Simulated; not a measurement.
Results at the PBE0-D4/def2-TZVP geometry: HOMO–LUMO gap (PBE/def2-TZVPP) 3.88 eV; HOMO energy (PBE/def2-TZVPP) -6.99 eV; LUMO energy (PBE0/def2-TZVPP) -2.20 eV.

Question: Which molecule gave them?
A. `FC(Br)(Br)Br`
B. `FC(F)CBr`
C. `F/C=C(\F)Cl`
D. `CC(F)(Cl)I`

Answer: A. The others give `CC(F)(Cl)I`: 3.91, -6.46, -1.67; `FC(F)CBr`: 5.60, -6.89, -0.25; `F/C=C(\F)Cl`: 5.18, -6.14, 0.02.

Wall-clock times of runs on species here: PBE0-D4/def2-TZVP vibrational analysis (3 runs), 32 s to 2.4 min each. They ran on 2 to 4 threads of Arm Neoverse V2 (where recorded). Some shared hosts; development build.
